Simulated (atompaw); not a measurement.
## Th: PAW (atompaw) pseudisation with PBE, scalar-relativistic reference atom.

Th, PAW, made with atompaw 4.2.0.5 (PBE, scalar-relativistic). Core [Xe] 4f14 5d10 6s2, reference 5f0 6p6 6d2 7s1.75 7p0.25. Waves: 7s (bound): rc 3.00 bohr; 7s channel at 1.05 Ry: rc 3.00 bohr; 6p (bound): rc 3.00 bohr; 7p (bound): rc 2.65 bohr; 6d (bound): rc 3.00 bohr; 6d channel at 1.75 Ry: rc 3.00 bohr; 5f (bound, empty): rc 1.60 bohr; 5f channel at 0.2 Ry: rc 1.60 bohr. Local part: ultrasoft scheme with l = 4 at 0.5 Ry, radius 2.10 bohr. Core correction: smooth core density matched at 2.70 bohr. Augmentation charge: sinc compensation charge, radius 2.60 bohr; PAW radius 3.00 bohr; waves and projectors: modrrkj vanderbiltortho.

Task: Is a potential produced?

Result: No. atompaw 4.2.0.5 stopped with "atompaw: The overlap operator has at least one negative eigenvalue!": the overlap operator built from these waves and projectors is not positive definite.

Time and hardware: the atompaw run behind this lasted 20 s of wall time on one thread (processor not recorded).
